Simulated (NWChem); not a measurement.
System: C$_{2}$H$_{6}$Al$_{2}$Cl$_{4}$O$_{2}$; SMILES of its parts C[O][Al]([Cl])[Cl].C[O][Al]([Cl])[Cl]

NWChem printed, in part:

```
             Northwest Computational Chemistry Package (NWChem) 7.3.0
             --------------------------------------------------------

                             Geometry "geometry" -> ""
                             -------------------------

 Output coordinates in angstroms (scale by  1.889725989 to convert to a.u.)

  No.       Tag          Charge          X              Y              Z
 ---- ---------------- ---------- -------------- -------------- --------------
    1 Al                  13.0000     0.00000000     0.00000000     1.39146100
    2 Al                  13.0000     0.00000000     0.00000000    -1.39467800
    3 O                    8.0000     1.19906900    -0.00779400    -0.00161800
    4 C                    6.0000     2.58259100     0.33023500    -0.00184900
    5 H                    1.0000     2.81300600     0.92661800     0.89248200
    6 H                    1.0000     3.18991400    -0.58609400    -0.00532400
    7 H                    1.0000     2.81128600     0.93235900    -0.89278300
    8 Cl                  17.0000     0.17518000     1.79000900     2.47945000
    9 Cl                  17.0000    -0.17518000    -1.79000900     2.47945000
   10 O                    8.0000    -1.19906900     0.00779400    -0.00161800
   11 C                    6.0000    -2.58259100    -0.33023500    -0.00184900
   12 H                    1.0000    -2.81128600    -0.93235900    -0.89278300
   13 H                    1.0000    -2.81300600    -0.92661800     0.89248200
   14 H                    1.0000    -3.18991400     0.58609400    -0.00532400
   15 Cl                  17.0000     0.17699400     1.78984200    -2.48275800
   16 Cl                  17.0000    -0.17699400    -1.78984200    -2.48275800

 Effective nuclear repulsion energy (a.u.)    1202.8877411656

                              NWChem Property Module
                              ----------------------

  itol2e modified to match energy
  convergence criterion.

                                 NWChem DFT Module
                                 -----------------

 Summary of "ao basis" -> "ao basis" (spherical)
 ------------------------------------------------------------------------------
       Tag                 Description            Shells   Functions and Types
 ---------------- ------------------------------  ------  ---------------------
 Al                         def2-svp                 8       18   4s3p1d
 O                          def2-svp                 6       14   3s2p1d
 C                          def2-svp                 6       14   3s2p1d
 H                          def2-svp                 3        5   2s1p
 Cl                         def2-svp                 8       18   4s3p1d

  itol2e modified to match energy
  convergence criterion.

            General Information
            -------------------
          SCF calculation type: DFT
          Wavefunction type:  closed shell.
          No. of atoms     :    16
          No. of electrons :   128
           Alpha electrons :    64
            Beta electrons :    64
          Charge           :     0
          Spin multiplicity:     1
          Use of symmetry is: off; symmetry adaption is: off
          Maximum number of iterations: 150
          AO basis - number of functions:   194
                     number of shells:    90
          Convergence on energy requested:  1.00D-07
          Convergence on density requested:  1.00D-05
          Convergence on gradient requested:  5.00D-04

              XC Information
              --------------
                         B3LYP Method XC Potential
                     Hartree-Fock (Exact) Exchange  0.200
                        Slater Exchange Functional  0.800 local
                    Becke 1988 Exchange Functional  0.720 non-local
              Lee-Yang-Parr Correlation Functional  0.810
                  VWN I RPA Correlation Functional  0.190 local

[...]

          -----------------------
          Electric field gradient
          -----------------------

 1 a.u. = 0.324123 10**(16) esu/cm**3  ( or statvolts/cm**2 ) = 0.97174 10**(22) v/m**2

 ------------------------------------------------------------
   Atom      X         Y         Z
 ------------------------------------------------------------
    1 Al   0.00000   0.00000   2.62948
 ------------------------------------------------------------

 Electric field gradient in molecular frame (a.u.)
         XX             YY             ZZ             XY             XZ             YZ
 ------------------------------------------------------------------------------------------
       -0.258732       0.201055       0.057677       0.075277       0.000000       0.000000

 Principal components (a.u.) and orientation
 of principal axis w.r.t. absolute frame                      Asymmetry parameter eta
 --------------------------------------------------------------------------------------
       -0.270743       0.213066       0.057677                       0.573936

        0.987509       0.157560       0.000000
       -0.157560       0.987509      -0.000000
       -0.000000       0.000000       1.000000

 ------------------------------------------------------------
   Atom      X         Y         Z
 ------------------------------------------------------------
    2 Al   0.00000   0.00000  -2.63556
 ------------------------------------------------------------

 Electric field gradient in molecular frame (a.u.)
         XX             YY             ZZ             XY             XZ             YZ
 ------------------------------------------------------------------------------------------
       -0.258434       0.200686       0.057748       0.076001      -0.000000       0.000000

 Principal components (a.u.) and orientation
 of principal axis w.r.t. absolute frame                      Asymmetry parameter eta
 --------------------------------------------------------------------------------------
       -0.270688       0.212940       0.057748                       0.573321

        0.987250       0.159178      -0.000000
       -0.159178       0.987250      -0.000000
        0.000000       0.000000       1.000000

 ------------------------------------------------------------
   Atom      X         Y         Z
 ------------------------------------------------------------
    3 O    2.26591  -0.01473  -0.00306
 ------------------------------------------------------------

 Electric field gradient in molecular frame (a.u.)
         XX             YY             ZZ             XY             XZ             YZ
 ------------------------------------------------------------------------------------------
       -1.277767       1.086268       0.191500      -0.507040       0.000279      -0.000214

 Principal components (a.u.) and orientation
 of principal axis w.r.t. absolute frame                      Asymmetry parameter eta
 --------------------------------------------------------------------------------------
       -1.381928       1.190429       0.191500                       0.722852

        0.979545      -0.201227       0.000090
        0.201227       0.979545       0.000290
       -0.000146      -0.000266       1.000000

 ------------------------------------------------------------
   Atom      X         Y         Z
 ------------------------------------------------------------
    4 C    4.88039   0.62405  -0.00349
 ------------------------------------------------------------

 Electric field gradient in molecular frame (a.u.)
         XX             YY             ZZ             XY             XZ             YZ
 ------------------------------------------------------------------------------------------
       -0.430755       0.194504       0.236251      -0.165710       0.000078      -0.000070

 Principal components (a.u.) and orientation
 of principal axis w.r.t. absolute frame                      Asymmetry parameter eta
 --------------------------------------------------------------------------------------
       -0.471958       0.236264       0.235693                       0.001210

        0.970452       0.037108      -0.238425
        0.241295      -0.148900       0.958961
       -0.000084       0.988156       0.153454

 ------------------------------------------------------------
   Atom      X         Y         Z
 ------------------------------------------------------------
    5 H    5.31581   1.75105   1.68655
 ------------------------------------------------------------

 Electric field gradient in molecular frame (a.u.)
         XX             YY             ZZ             XY             XZ             YZ
 ------------------------------------------------------------------------------------------
        0.110834       0.027797      -0.138630      -0.054572      -0.068328      -0.191474

 Principal components (a.u.) and orientation
 of principal axis w.r.t. absolute frame                      Asymmetry parameter eta
 --------------------------------------------------------------------------------------
       -0.283425       0.155832       0.127593                       0.099634

        0.215712      -0.289458       0.932568
        0.538827       0.831765       0.133534
        0.814330      -0.473688      -0.335389

 ------------------------------------------------------------
   Atom      X         Y         Z
 ------------------------------------------------------------
    6 H    6.02806  -1.10756  -0.01006
 ------------------------------------------------------------

 Electric field gradient in molecular frame (a.u.)
         XX             YY             ZZ             XY             XZ             YZ
 ------------------------------------------------------------------------------------------
        0.003370      -0.157282       0.153912       0.194366       0.000746      -0.001182

[...]
```

Level: B3LYP/def2-SVP. All runs use the structure optimised with PBE0/def2-SVP. No frequency run checked for a minimum. NWChem prints the field gradient with the sign opposite to the second derivative of the potential.

Task: Which NWChem input produces such a log?

Result: Several could match; the one computed here: the input that was run:
```
start job
memory heap 200 mb stack 900 mb global 1100 mb
geometry units angstroms noautosym nocenter noautoz
  Al     0.000000     0.000000     1.391461
  Al     0.000000     0.000000    -1.394678
  O      1.199069    -0.007794    -0.001618
  C      2.582591     0.330235    -0.001849
  H      2.813006     0.926618     0.892482
  H      3.189914    -0.586094    -0.005324
  H      2.811286     0.932359    -0.892783
  Cl     0.175180     1.790009     2.479450
  Cl    -0.175180    -1.790009     2.479450
  O     -1.199069     0.007794    -0.001618
  C     -2.582591    -0.330235    -0.001849
  H     -2.811286    -0.932359    -0.892783
  H     -2.813006    -0.926618     0.892482
  H     -3.189914     0.586094    -0.005324
  Cl     0.176994     1.789842    -2.482758
  Cl    -0.176994    -1.789842    -2.482758
end
basis spherical
  * library def2-svp
end
dft
  xc b3lyp
  iterations 150
  semidirect filesize 400000000
end
property
  efieldgrad
end
task dft property
```
